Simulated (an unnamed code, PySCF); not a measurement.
Pulling on the C5–H7 bond in C2H5B (SMILES BC=C) (multiplicity 1 held, fragments rigid). Energies count from the point at 1.086 Å.
Geometry at that point (charge 0, multiplicity 1):
```xyz
8

B     -0.19234     0.13481     1.34229
H     -0.50441     1.28521     1.41150
H     -0.13703    -0.51541     2.34022
C      0.12717    -0.46654    -0.03329
C      0.06087     0.27672    -1.14769
H      0.41542    -1.50959    -0.14141
H      0.28057    -0.11862    -2.13458
H     -0.22108     1.32325    -1.10132
```

| level | energy at R = 3.474 Å (kcal/mol) | cost |
|---|---|---|
| R-PBE/cc-pVTZ | 138.68 | ×1 |
| U-PBE/cc-pVTZ | 112.98 | - |
| R-r2SCAN/cc-pVTZ | 147.49 | ×0.6 |
| U-r2SCAN/cc-pVTZ | 111.96 | - |
| U-B3LYP/6-31G* | 116.05 | - |
| U-B3LYP/cc-pVTZ | 115.77 | - |
| R-wB97X-V/cc-pVTZ | 174.52 | ×2 |
| U-wB97X-V/cc-pVTZ | 117.67 | - |
| R-MP2/6-31G* | 140.27 | - |
| R-MP2/cc-pVTZ | 147.77 | - |
| U-MP2/cc-pVTZ | 122.70 | - |
| R-SCS-MP2/cc-pVTZ | 141.91 | - |
| U-SCS-MP2/cc-pVTZ | 125.73 | - |
| R-CCSD/cc-pVTZ | 130.88 | - |
| U-CCSD/cc-pVTZ | 116.26 | - |
| R-CCSD(T)/cc-pVTZ | 105.34 | ×10 |
| CASSCF(2,2)/cc-pVTZ | 105.84 | - |
| SC-NEVPT2 on CASSCF(2,2)/cc-pVTZ | 114.77 | - |
| FIC-NEVPT4(SD) on CASSCF(2,2)/cc-pVTZ | 115.98 | - |
| FIC-MRCISD+Q on CASSCF(2,2)/cc-pVTZ | 116.15 | - |

The rows run from 105.34 (R-CCSD(T)/cc-pVTZ) to 174.52 kcal/mol (R-wB97X-V/cc-pVTZ). In cc-pVTZ the value moves R-MP2 147.77, R-CCSD 130.88, R-CCSD(T) 105.34, a shift of -42.43 from R-MP2 to R-CCSD(T). At this long bond restricted coupled cluster breaks down: R-CCSD ends too high and the triples correction overshoots, leaving R-CCSD(T) too low (FIC-MRCISD+Q gives 116.15), so both values show a failure of the method and not the bond's true energy. The 4 U-functionals in cc-pVTZ without D3 or D4 span 5.71, from U-r2SCAN to U-wB97X-V.

R- and RO- levels are restricted; in cc, def2 and unpolarised 6-31G sets they are followed outwards from rest. U- levels take the lowest unrestricted solution at each point, which mixes spins at long bonds. Active spaces are followed from a long bond inwards. Curves can end on different states.

Cores are frozen in the correlated methods. Rows in 6-31G* carry no dispersion term and start afresh at each structure (6-31G* with six Cartesian d functions). MP2/6-31G* freezes PySCF's default core.

Doubts at one or more of the structures used: a restricted determinant that unrestricted orbitals would lower (R-PBE/cc-pVTZ, R-r2SCAN/cc-pVTZ, R-wB97X-V/cc-pVTZ, R-MP2/6-31G*, R-MP2/cc-pVTZ, R-SCS-MP2/cc-pVTZ, R-CCSD/cc-pVTZ, R-CCSD(T)/cc-pVTZ); a spin-contaminated determinant (U-PBE/cc-pVTZ, U-r2SCAN/cc-pVTZ, U-B3LYP/6-31G*, U-B3LYP/cc-pVTZ, U-wB97X-V/cc-pVTZ, U-MP2/cc-pVTZ, U-SCS-MP2/cc-pVTZ, U-CCSD/cc-pVTZ); other coupled-cluster roots lie near (R-CCSD/cc-pVTZ, R-CCSD(T)/cc-pVTZ); T1 above 0.05 (R-CCSD/cc-pVTZ, R-CCSD(T)/cc-pVTZ).

Codes used: unnamed code (Gaussian orbitals); PySCF for 6-31G* rows.

Costs are rough ratios of core time to R-PBE/cc-pVTZ (about 7 s over the structures, on one shared machine); a dash marks a level with no comparable run of its own.

The unnamed code is a quantum-chemistry and plane-wave program.
